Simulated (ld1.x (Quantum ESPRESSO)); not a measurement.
## Debugging a pseudopotential input (No (Z = 102), ld1.x (Quantum ESPRESSO) 7.5)

Command:

```bash
ld1.x < No.in > No.out
```

Input:

```
&input
   title='No', zed=102., rel=1, dft='PBE', iswitch=3, xmin=-4.5,
   config='[Rn] 5f13 6d0 7s0 7p0',
   nld=4, rlderiv=3.60, eminld=-5.0, emaxld=5.0, deld=0.02
 /
 &inputp
   pseudotype=2, tm=.true., lloc=-1, rcloc=2.30,
   nlcc=.false.,
   file_pseudopw='No.UPF', file_wfcaegen='ae.wfc', file_wfcncgen='nc.wfc', file_beta='beta', file_chi='chi'
 /
4
7S  1  0   0.00   0.00  2.25  2.25  0.0
7P  2  1   0.00   0.00  3.25  3.25  0.0
6D  3  2   0.00   0.00  3.30  3.30  0.0
5F  4  3  13.00   0.00  0.95  0.95  0.0
 &test
   configts(1)='5f13 6d0 7s0 7p0'
 /
```

This is an input that runs to its end, with one change: mesh start xmin=-4.5. The unchanged file is no sound one. Note: ghost states, extra bound levels that the all-electron valence spectrum of the same l lacks: s at -54.1 eV, p at -27.2 eV. A true bound ghost makes a file unfit for plane-wave use.

How does the run end?

The program stops in the test that follows the generation: "run_pseudo: Errors in PS-KS equation".

```
      Wfc   5F  rcut= 0.951  Using Troullier-Martins method

     ------------------- End of pseudopotential generation -------------------

     Computing logarithmic derivative in   3.60131

 %%%%%%%%%%%%%%%%%%%%%%%%%%%%%%%%%%%%%%%%%%%%%%%%%%%%%%%%%%%%%%%%%%%%%%%%%%%%%%
     Error in routine run_pseudo (1):
     Errors in PS-KS equation
 %%%%%%%%%%%%%%%%%%%%%%%%%%%%%%%%%%%%%%%%%%%%%%%%%%%%%%%%%%%%%%%%%%%%%%%%%%%%%%

     stopping ...
```

Of two timed runs behind this (1 unconverged or failed), the shorter lasted 1.1 s of wall time and the longer 8.3 s, on one thread (processor not recorded).
